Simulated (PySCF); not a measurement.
A survey of 29Si NMR shifts

- GFN2-xTB geometry
- PBE0/pcSseg-1 with gauge-including orbitals
- program: PySCF 2.14.0 with density-fitted response routines
- averaged over atoms made equivalent by symmetry, fast rotation or ring inversion, one conformer, isolated molecule, non-relativistic Hamiltonian

Shieldings were converted by a linear fit to measured shifts: 29Si (scatter 8.9 ppm rms, 25.8 ppm with the 6 outliers that the fit left out vs TMS, solution or neat liquid). A few per cent of atoms miss by over 2 rms, more outside the fitted compound classes.

**Question.** Give the 29Si shifts of `CC[Si@@H](O)S[SiH3]`, `CS[SiH2]C([SiH3])([SiH3])C=O`, `CC(C)(C)n1nncc1[SiH3]`, `CCO[C@@H]1C[SiH2]O[Si@H]1Cl`.

**Answer.** 
```json
{"compound": "[CH3:1][CH2:2][Si@@H:3]([OH:4])[S:5][SiH3:6]", "environment": "Si3: silicon bonded to C, O, S, H", "δ (ppm)": "-5.0"}
{"compound": "[CH3:1][CH2:2][Si@@H:3]([OH:4])[S:5][SiH3:6]", "environment": "Si6: silicon bonded to S, 3 H", "δ (ppm)": "-60.8"}
{"compound": "[CH3:1][S:2][SiH2:3][C:4]([SiH3:5])([SiH3:6])[CH:7]=[O:8]", "environment": "Si3: silicon bonded to C, S, 2 H", "δ (ppm)": "-24.2"}
{"compound": "[CH3:1][S:2][SiH2:3][C:4]([SiH3:5])([SiH3:6])[CH:7]=[O:8]", "environment": "Si5/6: silicon bonded to C, 3 H (×2)", "δ (ppm)": "-67.0"}
{"compound": "CC(C)(C)n1nncc1[SiH3]", "environment": "silicon bonded to C, 3 H", "δ (ppm)": "-76.9"}
{"compound": "[CH3:1][CH2:2][O:3][C@@H:4]1[CH2:5][SiH2:6][O:7][Si@H:8]1[Cl:9]", "environment": "Si8: silicon bonded to C, Cl, O, H, in a 5-membered ring", "δ (ppm)": "-2.5"}
{"compound": "[CH3:1][CH2:2][O:3][C@@H:4]1[CH2:5][SiH2:6][O:7][Si@H:8]1[Cl:9]", "environment": "Si6: silicon bonded to C, O, 2 H, in a 5-membered ring", "δ (ppm)": "-11.9"}
```

**Question.** Order these by 29Si shift, lowest first.
A. CC[C@H]1C[P@@](=S)(C[SiH3])C1
B. C[SiH](C)P1CCSCC1
C. Cc1nnn(C(C)C)c1[SiH3]

**Answer.** C (-84.2 ppm, silicon bonded to C, 3 H), A (-75.6 ppm, silicon bonded to C, 3 H), B (-15.1 ppm, silicon bonded to 2 C, P, H).

Cost: 7 timed runs behind this (PBE0/pcSseg-1 NMR shielding; inputs of 16 to 24 atoms) took 54 s to 4 min of wall time each (median 96 s), on one thread of various Arm Neoverse and Intel Xeon processors (where recorded). Some hosts were shared with other jobs.
